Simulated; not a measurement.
Consider the formal exchange of groups at the Si–Si bond: `F[SiH]([SiH3])C[SiH3]` + `C1=NC1` → `[SiH3]C1=NC1` + `F[SiH2]C[SiH3]`.

Isolated molecules relaxed with PBE0-D4/def2-TZVP; ΔE leaves out vibrations. CCSD(T)/CBS adds triple-zeta CCSD(T) − MP2 to the extrapolated MP2 energy (def2 sets, frozen cores). Each species was taken in one conformer, which may not be the lowest.

`F[SiH]([SiH3])C[SiH3]`:

```xyz
14

F    -2.621    0.652    0.660
Si   -1.252   -0.154    0.397
Si   -1.015   -0.473   -1.915
C     0.164    0.799    1.133
Si    1.854    0.053    0.807
H    -1.384   -1.463    1.093
H     0.096   -1.431   -2.169
H    -0.696    0.813   -2.592
H    -2.267   -1.028   -2.494
H     0.157    1.818    0.729
H     0.011    0.874    2.216
H     2.179    0.154   -0.640
H     1.873   -1.383    1.193
H     2.901    0.767    1.583
```

`C1=NC1`:

Cartesian coordinates in Å:
```
C -0.584 0.099 -0.571
N 0.325 -0.694 -0.880
C 0.392 -0.012 0.485
H -1.495 0.504 -0.993
H 1.161 0.745 0.609
H 0.202 -0.642 1.349
```

`[SiH3]C1=NC1`:

```xyz
9

Si    0.553   -0.396   -1.363
C    -0.069   -0.192    0.377
N    -0.234   -0.837    1.442
C    -0.643    0.610    1.456
H    -0.560   -0.057   -2.283
H     1.670    0.560   -1.559
H     1.007   -1.791   -1.571
H    -1.709    0.816    1.476
H    -0.015    1.289    2.025
```

`F[SiH2]C[SiH3]`:

```xyz
11

F    -0.492   -0.996   -2.044
Si    0.311   -1.386   -0.712
C     0.719    0.157    0.230
Si   -0.739    1.282    0.596
H    -0.562   -2.278    0.092
H     1.531   -2.117   -1.137
H     1.166   -0.150    1.184
H     1.482    0.726   -0.312
H    -1.264    1.877   -0.658
H    -1.825    0.505    1.252
H    -0.327    2.381    1.510
```

| species | CCSD(T)/CBS(def2) energy (Eh) |
| --- | --- |
| `F[SiH]([SiH3])C[SiH3]` | -1010.56233 |
| `C1=NC1` | -132.51911 |
| `[SiH3]C1=NC1` | -422.80550 |
| `F[SiH2]C[SiH3]` | -720.28443 |

Question: Work out ΔE.

Answer: ΔE = (-422.80550) + (-720.28443) − (-1010.56233) − (-132.51911) = -0.00849 Eh = -0.23 eV.

Largest T1 diagnostic among the species: 0.012.

The D4 term adds +0.05 eV with B3LYP and +0.03 eV with PBE0; it sums over pairs of atoms, weighted by their polarisabilities, and B3LYP, whose exchange is more repulsive, gets the larger term. In def2-TZVPP, CCSD(T) changes the Hartree–Fock value by +0.14 eV (the triples alone add +0.01 eV) and MP2 changes it by +0.06 eV.

B3LYP here is the variant with VWN-RPA as its local correlation; programs differ in this.

Wall-clock times of runs on species here (6 to 14 atoms): PBE0-D4/def2-TZVPP single point (4 runs), 1.1 to 2.2 s each on 2 to 4 threads, plus one NVIDIA H100 GPU for one of the runs; PBE0-D4/def2-TZVP relaxation (4 runs), 7 to 26 s each on 2 to 4 threads, plus one NVIDIA H100 GPU for one of the runs; CCSD(T)/def2-TZVPP single point (4 runs), 6.5 to 80 s each on 2 to 4 threads, plus one NVIDIA H100 GPU for one of the runs; PBE0-D4/def2-TZVP vibrational analysis (2 runs), 30 to 68 s each on 2 threads. They ran on various AMD EPYC, Arm Neoverse and Intel Xeon processors. The hosts and some GPUs were shared with other jobs. The program was a development build.
